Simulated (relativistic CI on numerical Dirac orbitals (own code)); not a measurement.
# Inner-shell lines of Gd35+

Computed by Dirac-Coulomb-Breit CI, KLI orbitals optimised for each configuration, QED by a radiative potential, valence Slater integrals scaled by 0.9 (own radial code, finite nucleus).

Configuration list (outside the closed core [Ar]): 3d10.4s, 3d9.4s.4p, 3d9.4s.4f, 3d9.4s.5p, 3d9.4p2, 3d10.4p, 3d9.4p.4f. Levels of other configurations are missing.

The table holds the strongest lines. The upper levels have an inner-shell vacancy. Auger decay, open to those above the ionisation limit, is not computed, and radiative decays to configurations outside the model are missing too. Absolute energies can be off by a few tenths of a per cent, and at this charge the scaling can make term splittings too narrow, so close lines can change order. LS names give the leading component, which can be well under half, for lower levels too. Brackets number the levels in order of energy.

| λ (Å) | Upper | Lower | A (s⁻¹) | gA (s⁻¹) |
| --- | --- | --- | --- | --- |
| 11.0706 | 3d9.4s.4p 4P°_3/2 [10] | 3d10.4s 2S_1/2 [1] | 1.96e+12 | 7.84e+12 |
| 11.0173 | 3d9.4p2 2F_5/2 [42] | 3d10.4p 2P°_3/2 [3] | 1.35e+12 | 8.08e+12 |
| 11.0113 | 3d9.4p2 2D_3/2 [43] | 3d10.4p 2P°_3/2 [3] | 2.53e+12 | 1.01e+13 |
| 10.9642 | 3d9.4s.4p 2P°_3/2 [14] | 3d10.4s 2S_1/2 [1] | 2.23e+12 | 8.91e+12 |
| 10.9573 | 3d9.4s.4p 2P°_1/2 [16] | 3d10.4s 2S_1/2 [1] | 5.15e+12 | 1.03e+13 |
| 10.9186 | 3d9.4p2 2D_3/2 [30] | 3d10.4p 2P°_1/2 [2] | 2.09e+12 | 8.35e+12 |
| 10.8909 | 3d9.4p2 2P_3/2 [33] | 3d10.4p 2P°_1/2 [2] | 3.09e+12 | 1.23e+13 |
| 10.8873 | 3d9.4p2 2P_1/2 [34] | 3d10.4p 2P°_1/2 [2] | 4.19e+12 | 8.39e+12 |
| 10.8793 | 3d9.4p2 2D_5/2 [47] | 3d10.4p 2P°_3/2 [3] | 4.60e+12 | 2.76e+13 |
| 10.8765 | 3d9.4p2 2P_3/2 [48] | 3d10.4p 2P°_3/2 [3] | 3.88e+12 | 1.55e+13 |
| 10.835 | 3d9.4s.4p 2P°_3/2 [18] | 3d10.4s 2S_1/2 [1] | 2.80e+12 | 1.12e+13 |
| 8.89942 | 3d9.4p.4f 2F_5/2 [152] | 3d10.4p 2P°_3/2 [3] | 1.28e+12 | 7.65e+12 |
| 8.85049 | 3d9.4p.4f 2D_5/2 [171] | 3d10.4p 2P°_3/2 [3] | 2.05e+12 | 1.23e+13 |
| 8.84189 | 3d9.4p.4f 4F_3/2 [115] | 3d10.4p 2P°_1/2 [2] | 3.14e+13 | 1.26e+14 |
| 8.84048 | 3d9.4p.4f 4D_1/2 [116] | 3d10.4p 2P°_1/2 [2] | 3.79e+13 | 7.58e+13 |
| 8.83846 | 3d9.4p.4f 4D_3/2 [173] | 3d10.4p 2P°_3/2 [3] | 3.16e+13 | 1.26e+14 |
| 8.83725 | 3d9.4s.4f 4D°_1/2 [76] | 3d10.4s 2S_1/2 [1] | 3.26e+13 | 6.52e+13 |
| 8.83327 | 3d9.4s.4f 2D°_3/2 [77] | 3d10.4s 2S_1/2 [1] | 3.44e+13 | 1.38e+14 |
| 8.82951 | 3d9.4p.4f 2F_5/2 [174] | 3d10.4p 2P°_3/2 [3] | 3.05e+13 | 1.83e+14 |
| 8.82349 | 3d9.4p.4f 4P_1/2 [175] | 3d10.4p 2P°_3/2 [3] | 3.45e+13 | 6.90e+13 |
| 8.71572 | 3d9.4p.4f 4P_5/2 [184] | 3d10.4p 2P°_3/2 [3] | 1.12e+12 | 6.69e+12 |
| 8.71193 | 3d9.4p.4f 2D_5/2 [185] | 3d10.4p 2P°_3/2 [3] | 1.63e+12 | 9.77e+12 |
| 8.70507 | 3d9.4s.4f 2P°_3/2 [84] | 3d10.4s 2S_1/2 [1] | 2.30e+12 | 9.21e+12 |
| 8.69735 | 3d9.4p.4f 2D_5/2 [190] | 3d10.4p 2P°_3/2 [3] | 1.93e+12 | 1.16e+13 |
| 8.65799 | 3d9.4p.4f 2D_3/2 [201] | 3d10.4p 2P°_3/2 [3] | 1.59e+12 | 6.36e+12 |
| 8.61237 | 3d9.4p.4f 2D_3/2 [150] | 3d10.4p 2P°_1/2 [2] | 1.07e+13 | 4.29e+13 |
| 8.60327 | 3d9.4p.4f 2D_3/2 [159] | 3d10.4p 2P°_1/2 [2] | 9.97e+13 | 3.99e+14 |
| 8.60241 | 3d9.4p.4f 2D_3/2 [160] | 3d10.4p 2P°_1/2 [2] | 7.16e+13 | 2.86e+14 |
| 8.59757 | 3d9.4p.4f 2P_3/2 [204] | 3d10.4p 2P°_3/2 [3] | 1.88e+14 | 7.52e+14 |
| 8.59608 | 3d9.4s.4f 2P°_1/2 [92] | 3d10.4s 2S_1/2 [1] | 1.90e+14 | 3.80e+14 |
| 8.59193 | 3d9.4p.4f 2P_1/2 [165] | 3d10.4p 2P°_1/2 [2] | 1.87e+14 | 3.74e+14 |
| 8.59127 | 3d9.4s.4f 2P°_3/2 [93] | 3d10.4s 2S_1/2 [1] | 1.85e+14 | 7.39e+14 |
| 8.58975 | 3d9.4p.4f 2D_5/2 [205] | 3d10.4p 2P°_3/2 [3] | 1.76e+14 | 1.06e+15 |
| 8.58552 | 3d9.4p.4f 2S_1/2 [206] | 3d10.4p 2P°_3/2 [3] | 1.95e+14 | 3.91e+14 |
| 8.57347 | 3d9.4p.4f 2D_3/2 [169] | 3d10.4p 2P°_1/2 [2] | 3.67e+12 | 1.47e+13 |

Timing: the run behind this took 0.32 s of wall time on one thread (processor not recorded).
